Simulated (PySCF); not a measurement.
Atom-mapped SMILES (the numbers label the heavy atoms): `[CH3:1][C@H:2]1[CH2:3][CH2:4][CH2:5][O:6][CH2:7]1` (H(Xn): hydrogen on atom n). Ha(C3), Ha(C4), Ha(C5), Ha(C7) are cis to C1 on the ring; Hb(C3), Hb(C4), Hb(C5), Hb(C7) are trans to C1 on the ring.

Computed data (PySCF 2.14): PBE0/pcSseg-1 with gauge-including orbitals, coordinates at the GFN2-xTB level. No solvent model, single conformer, non-relativistic Hamiltonian, rapidly exchanging positions averaged.

δ = σ(ref) − σ, references computed at the same level: 13C vs TMS.

Do the 13C shifts follow the atomic charges (in e)? Tabulate both.

## Answers


```json
{"atoms": "C7", "hybridisation": "sp3", "δ (ppm)": "78.8", "σ para (ppm)": "-137", "Hirshfeld": "-0.00", "IAO": "-0.05", "Mulliken": "+0.15", "ESP-fitted": "-0.04"}
{"atoms": "C5", "hybridisation": "sp3", "δ (ppm)": "71.7", "σ para (ppm)": "-129", "Hirshfeld": "+0.00", "IAO": "-0.05", "Mulliken": "+0.06", "ESP-fitted": "+0.09"}
{"atoms": "C3", "hybridisation": "sp3", "δ (ppm)": "36.2", "σ para (ppm)": "-98", "Hirshfeld": "-0.07", "IAO": "-0.26", "Mulliken": "-0.19", "ESP-fitted": "-0.14"}
{"atoms": "C2", "hybridisation": "sp3", "δ (ppm)": "35.2", "σ para (ppm)": "-98", "Hirshfeld": "-0.03", "IAO": "-0.12", "Mulliken": "-0.40", "ESP-fitted": "+0.32"}
{"atoms": "C4", "hybridisation": "sp3", "δ (ppm)": "30.7", "σ para (ppm)": "-92", "Hirshfeld": "-0.08", "IAO": "-0.28", "Mulliken": "-0.23", "ESP-fitted": "-0.10"}
{"atoms": "C1", "hybridisation": "sp3", "δ (ppm)": "19.7", "σ para (ppm)": "-79", "Hirshfeld": "-0.12", "IAO": "-0.42", "Mulliken": "-0.19", "ESP-fitted": "-0.68"}
```

Correlation coefficients of δ with charge over these carbons: Hirshfeld +0.90, IAO +0.86, Mulliken +0.85, ESP-fitted +0.45; with the paramagnetic shielding -1.00. With so few points these coefficients are fragile. Charge is one influence among several: hybridisation and low-lying excitations act through the paramagnetic term.

Shifts are as computed. Against solution values, carbons near 30 ppm lie about +3 ppm off and those near 130 ppm about +5 ppm. Of 1211 compounds with measured shifts, 218 miss one by over three times the rms of a fit or turn the order of signals round; such compounds aren't used in these exercises.

Timing: the PBE0/pcSseg-1 NMR shielding run behind this (19 atoms in its input) needed 33 s on one thread (processor not recorded).
